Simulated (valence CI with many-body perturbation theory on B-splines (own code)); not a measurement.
## Forbidden lines of Db LXIV

Computed by configuration interaction combined with many-body perturbation theory (CI+MBPT): six valence electrons over a frozen Dirac-Fock core [Kr], radial functions for each j: 7 s, 7 p, 8 d, 6 f, 4 g, 1 h, with the one-electron correlation potential Σ1, the two-electron term Σ2, the three-electron term Σ3, Breit, model QED; selected CI, second order for the rest, scaled by the run's own slope (own B-spline code, finite nucleus).

No measured spectrum was set against this ion. As an estimate, large intervals hold to a few tenths of a per cent, small ones and those within an open d or f shell to about a per cent. Among the levels kept, up to 610 cm⁻¹ of a level comes from second order outside the variational space, and about a tenth of that is noise between levels of different J, which matters for small intervals. The list stops below the first excitations out of the core. Only levels of the ground parity were solved; by the run's estimate the other parity begins above the list, which can be wrong where configurations are misplaced.

Lines 1 to 50 of 56 in falling wavelength, among levels below 1855800 cm⁻¹, chosen from the decays that carry over 1 % of a level's rate. Wavelengths and rates use the calculated energies. Electric multipoles are in the length gauge with retardation, E1 and E2 with the static RPA response of the core. M1 uses the relativistic operator with retardation. Weak lines are less certain than strong ones. Lines between different terms over intervals too small for the method are left out, as are lines whose strength nearly cancels. The highest levels of a list are the least certain. Branching is blank where the lifetime is uncertain.

Levels are named by their leading jj configuration (3d3/2^4 stands for four electrons in 3d with j = 3/2), which in mixed levels can hold well under half, so a name can repeat and another be missing. Letters in brackets count levels of one name in rising energy.

```
λ vac (nm)                      Upper                      Lower  Type   A (s⁻¹)  Branch %
     247.9      (4d3/2^4 4d5/2^2) J=2      (4d3/2^4 4d5/2^2) J=4    E2  1.36e-02     100.0
     98.17      (4d3/2^3 4d5/2^3) J=0  (4d3/2^3 4d5/2^3) J=1 [a]    M1  1.25e+04          
     96.34      (4d3/2^4 4d5/2^2) J=0      (4d3/2^4 4d5/2^2) J=2    E2  5.97e+00     100.0
     61.90  (4d3/2^3 4d5/2^3) J=4 [b]  (4d3/2^3 4d5/2^3) J=4 [a]    M1  4.60e+03       2.3
     13.66      (4d3/2^2 4d5/2^4) J=2  (4d3/2^3 4d5/2^3) J=1 [b]    M1  6.34e+05       2.0
     13.44      (4d3/2^2 4d5/2^4) J=0  (4d3/2^3 4d5/2^3) J=1 [b]    M1  1.37e+06       3.9
     13.40  (4d3/2^3 4d5/2^3) J=1 [a]      (4d3/2^4 4d5/2^2) J=0    M1  2.58e+06      13.9
     13.17      (4d3/2^2 4d5/2^4) J=4  (4d3/2^3 4d5/2^3) J=4 [b]    M1  4.80e+05       2.0
     13.09  (4d3/2^2 4d5/2^4) J=3 [a]  (4d3/2^3 4d5/2^3) J=2 [b]    M1  8.06e+05       3.5
     13.05  (4d3/2^2 4d5/2^4) J=3 [a]  (4d3/2^3 4d5/2^3) J=3 [c]    M1  4.08e+05       1.8
     12.76      (4d3/2^2 4d5/2^4) J=5  (4d3/2^3 4d5/2^3) J=4 [b]    M1  2.28e+06      15.7
     12.46      (4d3/2^2 4d5/2^4) J=2  (4d3/2^3 4d5/2^3) J=3 [b]    M1  3.95e+05       1.3
     12.32  (4d3/2^2 4d5/2^4) J=3 [b]  (4d3/2^3 4d5/2^3) J=2 [b]    M1  6.22e+05       3.9
     12.31      (4d3/2^2 4d5/2^4) J=1  (4d3/2^3 4d5/2^3) J=2 [b]    M1  3.09e+06      15.7
     12.23  (4d3/2^2 4d5/2^4) J=3 [b]  (4d3/2^3 4d5/2^3) J=4 [b]    M1  3.69e+06      23.0
     12.16      (4d3/2^2 4d5/2^4) J=1  (4d3/2^3 4d5/2^3) J=1 [b]    M1  3.01e+06      15.2
     12.13  (4d3/2^3 4d5/2^3) J=3 [a]      (4d3/2^4 4d5/2^2) J=2    M1  4.38e+06      27.6
     12.00      (4d3/2^2 4d5/2^4) J=4  (4d3/2^3 4d5/2^3) J=3 [b]    M1  1.01e+06       4.2
     11.84  (4d3/2^2 4d5/2^4) J=3 [a]  (4d3/2^3 4d5/2^3) J=3 [b]    M1  1.24e+06       5.4
     11.76  (4d3/2^3 4d5/2^3) J=1 [a]      (4d3/2^4 4d5/2^2) J=2    M1  1.60e+07      86.1
     11.71  (4d3/2^2 4d5/2^4) J=3 [a]  (4d3/2^3 4d5/2^3) J=2 [a]    M1  3.30e+06      14.3
     11.69      (4d3/2^2 4d5/2^4) J=1      (4d3/2^3 4d5/2^3) J=0    M1  3.79e+06      19.2
     11.56  (4d3/2^3 4d5/2^3) J=3 [a]      (4d3/2^4 4d5/2^2) J=4    M1  1.15e+07      72.3
     11.53      (4d3/2^2 4d5/2^4) J=2  (4d3/2^3 4d5/2^3) J=1 [a]    M1  7.41e+06      23.7
     11.53  (4d3/2^3 4d5/2^3) J=4 [a]      (4d3/2^4 4d5/2^2) J=4    M1  1.37e+07     100.0
     11.39      (4d3/2^2 4d5/2^4) J=4      (4d3/2^3 4d5/2^3) J=5    M1  3.32e+06      14.0
     11.37      (4d3/2^2 4d5/2^4) J=0  (4d3/2^3 4d5/2^3) J=1 [a]    M1  3.37e+07      96.0
     11.35  (4d3/2^3 4d5/2^3) J=1 [b]      (4d3/2^4 4d5/2^2) J=0    M1  6.36e+06      94.0
     11.21  (4d3/2^2 4d5/2^4) J=3 [b]  (4d3/2^3 4d5/2^3) J=3 [b]    M1  6.31e+06      39.2
     11.20      (4d3/2^2 4d5/2^4) J=2  (4d3/2^3 4d5/2^3) J=3 [a]    M1  2.27e+07      72.6
     11.12      (4d3/2^2 4d5/2^4) J=5      (4d3/2^3 4d5/2^3) J=6    M1  7.51e+06      51.9
     11.10  (4d3/2^2 4d5/2^4) J=3 [b]  (4d3/2^3 4d5/2^3) J=2 [a]    M1  4.24e+06      26.4
     11.08      (4d3/2^2 4d5/2^4) J=1  (4d3/2^3 4d5/2^3) J=2 [a]    M1  2.85e+06      14.4
     11.08      (4d3/2^2 4d5/2^4) J=5      (4d3/2^3 4d5/2^3) J=5    M1  3.81e+06      26.3
     11.05  (4d3/2^3 4d5/2^3) J=2 [a]      (4d3/2^4 4d5/2^2) J=2    M1  8.55e+06      99.8
     10.98      (4d3/2^3 4d5/2^3) J=5      (4d3/2^4 4d5/2^2) J=4    M1  2.99e+06      99.3
     10.95      (4d3/2^3 4d5/2^3) J=6      (4d3/2^4 4d5/2^2) J=4    E2  2.71e+03     100.0
     10.94  (4d3/2^3 4d5/2^3) J=3 [b]      (4d3/2^4 4d5/2^2) J=2    M1  1.36e+06      28.0
     10.89      (4d3/2^2 4d5/2^4) J=6      (4d3/2^3 4d5/2^3) J=6    M1  5.64e+06      69.8
     10.86      (4d3/2^2 4d5/2^4) J=4  (4d3/2^3 4d5/2^3) J=4 [a]    M1  1.88e+07      79.0
     10.86      (4d3/2^2 4d5/2^4) J=6      (4d3/2^3 4d5/2^3) J=5    M1  2.42e+06      29.9
     10.73  (4d3/2^2 4d5/2^4) J=3 [a]  (4d3/2^3 4d5/2^3) J=4 [a]    M1  7.76e+06      33.7
     10.71  (4d3/2^2 4d5/2^4) J=3 [a]  (4d3/2^3 4d5/2^3) J=3 [a]    M1  9.34e+06      40.5
     10.58      (4d3/2^2 4d5/2^4) J=5  (4d3/2^3 4d5/2^3) J=4 [a]    M1  8.44e+05       5.8
     10.50      (4d3/2^3 4d5/2^3) J=0      (4d3/2^4 4d5/2^2) J=2    E2  8.19e+04          
     10.47  (4d3/2^3 4d5/2^3) J=3 [b]      (4d3/2^4 4d5/2^2) J=4    M1  3.47e+06      71.2
     10.45      (4d3/2^2 4d5/2^4) J=1  (4d3/2^3 4d5/2^3) J=1 [a]    M1  6.93e+06      35.1
     10.21  (4d3/2^2 4d5/2^4) J=3 [b]  (4d3/2^3 4d5/2^3) J=4 [a]    M1  1.07e+06       6.7
     10.15  (4d3/2^3 4d5/2^3) J=1 [b]      (4d3/2^4 4d5/2^2) J=2    M1  3.80e+05       5.6
     10.12  (4d3/2^3 4d5/2^3) J=4 [b]      (4d3/2^4 4d5/2^2) J=2    E2  3.89e+03       1.9
```

Timing: the calculation behind this took 16 min of wall time on one thread of Intel Xeon at 2.3 GHz. The host was shared, so the time is rough.
